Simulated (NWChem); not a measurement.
```json
[
 {"": "A", "SMILES": "COB(I)I", "formula": "CH3BI2O", "geometry optimised at": "PBE0/def2-SVP"},
 {"": "B", "SMILES": "[NH2][Pb][Br]", "formula": "PbNH2Br, singlet", "geometry optimised at": "PBE0/def2-SVP"},
 {"": "C", "SMILES": "I", "formula": "HI", "geometry optimised at": "PBE0/def2-SVP"},
 {"": "D", "SMILES": "C#C/C=C/[SiH3]", "formula": "C4H6Si", "geometry optimised at": "B3LYP/6-31G* (spherical d)"}
]
```

Question: Rank by dipole moment, lowest first, as NWChem gives it at LRC-wPBEh/def2-SVP; def2 core potentials past Kr. Flexible species stand in one conformer each, which need not be the lowest.

Answer: D (0.38 D), C (0.67 D), A (2.78 D), B (4.29 D)
